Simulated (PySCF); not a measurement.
A species of formula C3H7NSi2 has this rotational fingerprint, computed with PBE0/pcSseg-1 in PySCF (dipole) on a GFN2-xTB geometry, gas phase:

```
Rotational constants : A = 3257, B = 1415, C = 1010 MHz
Dipole components    : |μa| = 3.68 D, |μb| = 1.42 D, |μc| = 0.00 D
Inertial defect      : -11.69 u·Å²
κ                    : -0.64
```

Question: Which candidate fits, each taken in the one conformer that was computed?
A. `[SiH3]/C=C(/C#N)[SiH3]`
B. `[CH2:1]=[CH:2][SiH2:3][SiH2:4][C:5]#[N:6]` with C1–C2–Si3–Si4 -11°, C2–Si3–Si4–C5 54°
C. `N#CC1[SiH2]C[SiH2]1`

Answer: A. It is N#C/C([SiH3])=C/[SiH3], an asymmetric top. The candidates at the same level (rigid rotor, commonest isotopes):

| SMILES | A (MHz) | B (MHz) | C (MHz) | μa (D) | μb (D) | μc (D) | Δ (u·Å²) | point group | rotor |
| --- | --- | --- | --- | --- | --- | --- | --- | --- | --- |
| C=C[SiH2][SiH2]C#N | 2915 | 1573 | 1138 | 2.79 | 2.04 | 1.10 | -50.44 | C1 | asymmetric top |
| N#C/C([SiH3])=C/[SiH3] | 3257 | 1415 | 1010 | 3.68 | 1.42 | 0.00 | -11.69 | – | asymmetric top |
| N#CC1[SiH2]C[SiH2]1 | 3346 | 1961 | 1385 | 4.69 | 0.00 | 1.28 | -43.96 | Cs | asymmetric top |

`N#CC1[SiH2]C[SiH2]1` has B 39 % too high; `C=C[SiH2][SiH2]C#N` has C 13 % too high. No structure here is proved a minimum.

Timing: 3 timed runs behind this (PBE0/pcSseg-1 NMR shielding; inputs of 13 atoms) took 12 to 37 s of wall time each, on one thread of Arm Neoverse N1 or Arm Neoverse V2 (where recorded). Some hosts were shared with other jobs.
